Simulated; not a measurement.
Reactions of BCl₂GeH₃, SMILES `Cl[B](Cl)[GeH3]`.

Calculated with an electronic-structure code (gas phase, PBE0-D4/def2-TZVP geometries, no zero-point term in ΔE). CCSD(T)/CBS adds triple-zeta CCSD(T) − MP2 to the extrapolated MP2 energy (def2 sets, frozen cores). This one scheme is used for every species, atoms too. DFT in def2-TZVPP. Open shells (•) are unrestricted, without spin–orbit coupling. Spin–orbit coupling would lower the free atoms: a little for B, Cl; clearly for Ge. Bonds to Ge are less sure, by a few kJ/mol each and by 10 to 20 or more in all where they break to atoms, as the def2 sets lack core-valence functions. Scalar relativity is left out up to krypton. One conformer a species, not always the lowest.

```
                                                         reaction  PBE-D4 (kJ/mol)  PBE0-D4 (kJ/mol)
                  `Cl[B](Cl)[GeH3]` + `CCO` → `CCOB(Cl)Cl` + GeH₄             -138              -142
        `Cl[B](Cl)[GeH3]` + `BNC=C` → `B[N]([GeH3])C=C` + `ClBCl`                9                 5
   `Cl[B](Cl)[GeH3]` + `F[SiH](F)F` → `F[Si](F)(F)B(Cl)Cl` + GeH₄               10                13
`Cl[B](Cl)[GeH3]` + `O[SiH](O)F` → `O[SiH](F)[O][GeH3]` + `ClBCl`              -31               -37
              `Cl[B](Cl)[GeH3]` + CH₃OH → `OC[B](Cl)[GeH3]` + HCl               84                84
                     `Cl[B](Cl)[GeH3]` + HCl → `ClB(Cl)Cl` + GeH₄              -81               -82
                   `Cl[B](Cl)[GeH3]` + CH₃OH → `COB(Cl)Cl` + GeH₄             -136              -140
                      `Cl[B](Cl)[GeH3]` → B• + 2 Cl• + Ge• + 3 H•             2102              2081
```

Q: Give the CCSD(T)/CBS values in the same order. (Estimate.)

A: Computed: -144, -7, 23, -44, 84, -77, -140, 2073 kJ/mol.

Largest T1 diagnostic: 0.014, for B•.

Wall-clock times of runs on species here (2 to 13 atoms): PBE-D4/def2-TZVPP single point (16 runs), 0.25 to 13 s each on 2 to 4 threads, plus one NVIDIA H100 GPU for one of the runs; PBE0-D4/def2-TZVP vibrational analysis (13 runs), 1.5 s to 3.4 min each on 2 to 4 threads. They ran on various AMD EPYC, Arm Neoverse and Intel Xeon processors (where recorded). Some hosts and some GPUs were shared with other jobs. The program was a development build.
